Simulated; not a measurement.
Valence configurations of Fm IV (all share [Rn]). Method: scalar-relativistic Kohn-Sham, PBE, spin-polarised, spherical densities, finite nucleus; open shells are filled with parallel spins first (spin-orbit coupling, left out, can overturn this in heavy ions); Fermi nuclear charge, rms radius 5.89 fm (estimated from 0.836 A^(1/3) + 0.57 fm); computed with a radial shooting solver on a logarithmic mesh with Libxc functionals. Order these by energy: 5f9 6d1 7s1; 5f10.5 6d0.5; 5f9 6d1 7p1; 5f11; 5f10 6d1; 5f8 6d2 7p1; 5f10 7p1; 5f9 6d2; 5f10 7s1; 5f8 6d2 7s1.

Answer. From the lowest, in eV above it: 5f11 0.000; 5f10.5 6d0.5 5.358; 5f10 7s1 11.167; 5f10 6d1 11.288; 5f10 7p1 19.086; 5f9 6d2 24.951; 5f9 6d1 7s1 25.604; 5f9 6d1 7p1 34.015; 5f8 6d2 7s1 42.589; 5f8 6d2 7p1 51.444. NIST lists [Rn] 5f11 as the ground configuration; this level of theory agrees among the configurations tried. The energies are those of spherical high-spin densities, not of single terms.

Cost: 10 timed runs behind this needed 0.36 to 0.38 s of wall time each (median 0.37 s), on one thread (processor not recorded).
